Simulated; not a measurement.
Input for the program: R-B3LYP-D3(BJ)/def2-TZVP on BH5O (SMILES B.O).

Input:
```yaml
crystal:
  periodic: [false, false, false]
  atoms:
    - {symbol: B, position_ang: [0.58703690, -0.01003763, 0.33297586]}
    - {symbol: H, position_ang: [0.97588224, -1.13764012, 0.31135060]}
    - {symbol: H, position_ang: [1.11150431, 0.74240646, -0.46596620]}
    - {symbol: H, position_ang: [0.43758575, 0.47389526, 1.42570661]}
    - {symbol: O, position_ang: [-1.00293757, -0.21211404, -0.22787755]}
    - {symbol: H, position_ang: [-0.84244090, -0.60802644, -1.11292847]}
    - {symbol: H, position_ang: [-1.34303668, 0.69481387, -0.37515205]}
basis:
  gaussian:
    orbitals: def2-TZVP
hamiltonian:
  xc: b3lyp
  dispersion: d3bj
relax: {f_tol: 0.003, max_steps: 120}
```

Problem. Give the final energy of this run.

Solution. -103.1138 hartree.

Problem. How many basis functions does it have, and what does it roughly cost on one machine?

Solution. 92 functions; about 19 core-seconds (a rough figure).
